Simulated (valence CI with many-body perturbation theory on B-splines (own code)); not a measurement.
## E1 transitions of Ac74+

Method: configuration interaction combined with many-body perturbation theory (CI+MBPT): five valence electrons over a frozen Dirac-Fock core [Ne], a basis of 11 s, 11 p, 10 d, 8 f, 5 g, 2 h functions for each j, with the one-electron correlation potential Σ1, the two-electron term Σ2, the three-electron term Σ3, Breit, model QED; selected CI, second order for the rest, scaled by the run's own slope (own B-spline code, finite nucleus).

The last digits are not significant, and no measured levels were compared; by estimate large intervals hold to a few tenths of a per cent, small ones and those within an open d or f shell to about a per cent. Among the levels kept, up to 3300 cm⁻¹ of a level comes from second order outside the variational space, and about a tenth of that is noise between levels of different J, which matters for small intervals.

Lines 151 to 200 of 586 in falling wavelength, among levels below 2664.0 eV, chosen from the strongest by gf and those to the six lowest levels. Wavelengths and rates use the calculated energies. Electric multipoles are in the length gauge, E1 and E2 with the static RPA response of the core. Weak lines are less certain than strong ones. Lines between different terms over intervals too small for the method are left out, as are lines whose strength nearly cancels. The highest levels of a list are the least certain.

Levels are named by their leading jj configuration (3d3/2^4 stands for four electrons in 3d with j = 3/2), which in mixed levels can hold well under half, so a name can repeat and another be missing. Letters in brackets count levels of one name in rising energy.

```tsv
λ vac (nm)	Upper	Lower	A (s⁻¹)	log gf	Branch %
2.441	(3s^2 3p1/2 3d3/2 3d5/2) J=3/2 [b]	(3s^2 3p1/2 3p3/2 3d3/2) J=1/2 [b]	5.44e+11	-0.71	2.1
2.439	(3s 3p1/2^2 3d3/2 3d5/2) J=5/2 [a]	(3s 3p1/2^2 3p3/2 3d3/2) J=3/2 [a]	5.59e+11	-0.52	72.8
2.438	(3s 3p1/2^2 3p3/2 3d5/2) J=7/2 [a]	(3s 3p1/2^2 3p3/2^2) J=5/2	7.46e+11	-0.27	74.2
2.435	(3s^2 3p1/2 3d3/2 3d5/2) J=5/2 [a]	(3s^2 3p1/2 3p3/2 3d3/2) J=5/2 [a]	3.26e+11	-0.76	18.3
2.434	(3s 3p1/2 3p3/2^2 3d5/2) J=3/2 [d]	(3s 3p1/2 3p3/2^3) J=3/2 [b]	8.55e+11	-0.52	6.3
2.434	(3s 3p1/2^2 3p3/2 3d5/2) J=3/2 [b]	(3s 3p1/2^2 3p3/2^2) J=1/2	5.63e+11	-0.70	13.8
2.433	(3s^2 3p1/2 3d3/2 3d5/2) J=3/2 [a]	(3s^2 3p1/2 3p3/2 3d3/2) J=3/2 [a]	4.70e+11	-0.78	39.6
2.426	(3s 3p1/2 3p3/2^2 3d5/2) J=5/2 [b]	(3s 3p1/2 3p3/2^3) J=3/2 [a]	5.40e+11	-0.54	9.6
2.426	(3s^2 3p1/2 3d3/2 3d5/2) J=3/2 [a]	(3s^2 3p1/2 3p3/2 3d3/2) J=1/2 [a]	3.06e+11	-0.97	25.8
2.424	(3s 3p1/2 3p3/2^2 3d5/2) J=5/2 [d]	(3s 3p1/2 3p3/2^3) J=5/2	6.69e+11	-0.45	15.3
2.424	(3s^2 3p1/2 3p3/2 3d5/2) J=7/2 [b]	(3s^2 3p1/2 3p3/2^2) J=5/2	1.24e+12	-0.06	100.0
2.422	(3s 3p1/2^2 3p3/2 3d5/2) J=5/2 [b]	(3s 3p1/2^2 3p3/2^2) J=3/2	1.02e+12	-0.27	38.6
2.420	(3s 3p1/2^2 3d5/2^2) J=1/2	(3s 3p1/2^2 3p3/2 3d5/2) J=3/2 [b]	8.90e+11	-0.81	50.0
2.418	(3s^2 3p3/2 3d3/2 3d5/2) J=1/2 [b]	(3s^2 3p3/2^2 3d3/2) J=3/2 [b]	9.36e+11	-0.78	6.7
2.418	(3s 3p1/2^2 3d5/2^2) J=5/2	(3s 3p1/2^2 3p3/2 3d5/2) J=7/2 [a]	1.53e+11	-1.09	10.0
2.417	(3s^2 3p3/2 3d3/2 3d5/2) J=5/2 [d]	(3s^2 3p3/2^2 3d3/2) J=3/2 [b]	8.03e+11	-0.37	4.6
2.417	(3s^2 3p1/2 3d5/2^2) J=1/2	(3s^2 3p1/2 3p3/2 3d5/2) J=1/2	5.00e+11	-1.06	26.0
2.412	(3s 3p1/2^2 3d3/2 3d5/2) J=3/2 [a]	(3s 3p1/2^2 3p3/2 3d3/2) J=1/2 [a]	5.09e+11	-0.75	61.8
2.411	(3s 3p1/2^2 3d3/2 3d5/2) J=9/2	(3s 3p1/2^2 3p3/2 3d3/2) J=7/2	7.17e+11	-0.20	85.5
2.408	(3s^2 3p1/2 3d3/2 3d5/2) J=1/2	(3s^2 3p1/2 3p3/2 3d3/2) J=1/2 [a]	7.58e+11	-0.88	74.3
2.407	(3s^2 3p1/2 3d5/2^2) J=9/2	(3s^2 3p1/2 3p3/2 3d5/2) J=9/2	3.85e+11	-0.48	28.7
2.406	(3s^2 3p3/2^2 3d5/2) J=3/2	(3s^2 3p3/2^3) J=3/2	1.36e+12	-0.33	84.8
2.404	(3s^2 3p1/2 3d3/2 3d5/2) J=7/2 [b]	(3s^2 3p1/2 3p3/2 3d3/2) J=5/2 [b]	8.27e+11	-0.24	3.8
2.401	(3s^2 3p3/2 3d3/2 3d5/2) J=5/2 [c]	(3s^2 3p3/2^2 3d3/2) J=3/2 [a]	9.51e+11	-0.31	4.1
2.398	(3s^2 3p1/2 3d5/2^2) J=1/2	(3s^2 3p1/2 3p3/2 3d5/2) J=3/2 [b]	1.35e+12	-0.63	70.2
2.398	(3s 3p1/2 3p3/2^2 3d5/2) J=5/2 [f]	(3s 3p1/2 3p3/2^3) J=3/2 [b]	1.34e+12	-0.16	9.2
2.398	(3s 3p1/2 3p3/2^2 3d5/2) J=3/2 [e]	(3s 3p1/2 3p3/2^3) J=3/2 [b]	2.32e+11	-1.10	2.1
2.396	(3s^2 3p3/2 3d3/2 3d5/2) J=7/2 [c]	(3s^2 3p3/2^2 3d3/2) J=5/2	1.32e+12	-0.04	6.8
2.395	(3s 3p1/2^2 3d3/2 3d5/2) J=3/2 [a]	(3s 3p1/2^2 3p3/2 3d3/2) J=3/2 [a]	1.75e+11	-1.22	21.2
2.392	(3s 3p1/2^2 3d5/2^2) J=1/2	(3s 3p1/2^2 3p3/2 3d5/2) J=1/2	4.55e+11	-1.11	25.6
2.391	(3s 3p1/2 3p3/2^2 3d5/2) J=7/2 [e]	(3s 3p1/2 3p3/2^3) J=5/2	1.31e+12	-0.05	17.4
2.390	(3s^2 3p1/2 3d5/2^2) J=3/2	(3s^2 3p1/2 3p3/2 3d5/2) J=5/2 [a]	2.56e+11	-1.06	14.0
2.383	(3s 3p1/2 3p3/2^2 3d5/2) J=3/2 [e]	(3s 3p1/2 3p3/2^3) J=1/2	1.35e+12	-0.34	12.5
2.382	(3s 3p1/2 3p3/2^2 3d5/2) J=3/2 [b]	(3s 3p1/2 3p3/2^3) J=3/2 [a]	5.78e+11	-0.71	10.1
2.380	(3s^2 3p1/2 3d5/2^2) J=5/2	(3s^2 3p1/2 3p3/2 3d5/2) J=5/2 [a]	8.99e+11	-0.34	55.8
2.378	(3s 3p1/2^2 3d5/2^2) J=5/2	(3s 3p1/2^2 3p3/2 3d5/2) J=5/2 [a]	8.64e+11	-0.36	56.4
2.377	(3s^2 3p1/2 3p3/2 3d5/2) J=5/2 [b]	(3s^2 3p1/2 3p3/2^2) J=3/2	1.33e+12	-0.17	82.1
2.377	(3s^2 3p3/2^2 3d5/2) J=5/2 [b]	(3s^2 3p3/2^3) J=3/2	1.89e+12	-0.02	97.1
2.374	(3s 3p1/2 3p3/2^2 3d5/2) J=5/2 [e]	(3s 3p1/2 3p3/2^3) J=5/2	5.77e+11	-0.53	7.7
2.374	(3s^2 3p3/2 3d3/2 3d5/2) J=3/2 [c]	(3s^2 3p3/2^2 3d3/2) J=1/2	1.01e+12	-0.47	3.7
2.372	(3s^2 3p1/2 3p3/2 3d5/2) J=3/2 [b]	(3s^2 3p1/2 3p3/2^2) J=5/2	1.27e+11	-1.37	14.1
2.371	(3s 3p1/2^2 3d5/2^2) J=3/2	(3s 3p1/2^2 3p3/2 3d5/2) J=3/2 [a]	5.39e+11	-0.74	34.2
2.370	(3s^2 3p1/2 3d5/2^2) J=3/2	(3s^2 3p1/2 3p3/2 3d5/2) J=3/2 [a]	1.05e+12	-0.45	57.1
2.362	(3s 3p1/2^2 3d3/2 3d5/2) J=7/2 [b]	(3s 3p1/2^2 3p3/2 3d3/2) J=7/2	9.70e+10	-1.19	11.6
2.361	(3s^2 3p3/2 3d3/2 3d5/2) J=5/2 [c]	(3s^2 3p3/2^2 3d3/2) J=5/2	4.63e+11	-0.63	2.0
2.360	(3s^2 3p3/2 3d3/2 3d5/2) J=3/2 [c]	(3s^2 3p3/2^2 3d3/2) J=3/2 [a]	5.19e+11	-0.76	1.9
2.359	(3s 3p1/2^2 3d5/2^2) J=9/2	(3s 3p1/2^2 3p3/2 3d5/2) J=9/2	3.70e+11	-0.51	27.7
2.356	(3s 3p1/2 3p3/2^2 3d5/2) J=5/2 [c]	(3s 3p1/2 3p3/2^3) J=3/2 [a]	7.73e+11	-0.41	9.7
2.352	(3s^2 3p1/2 3d5/2^2) J=7/2	(3s^2 3p1/2 3p3/2 3d5/2) J=7/2 [a]	4.46e+11	-0.53	26.1
2.351	(3s^2 3p3/2 3d3/2 3d5/2) J=9/2 [b]	(3s^2 3p3/2^2 3d3/2) J=7/2	1.58e+12	0.12	9.7
```

(1) How does gf follow from A for the line at 2.433 nm?

## Answers

(1) gf = 1.4992 × (2J+1)_upper × A / σ², with σ = 4109843 cm⁻¹ and 2J+1 = 4: gf = 0.167.

The run behind this took 2.6 min on one thread of Intel Xeon Platinum 8488C (Sapphire Rapids). The host was shared, so the time is rough.
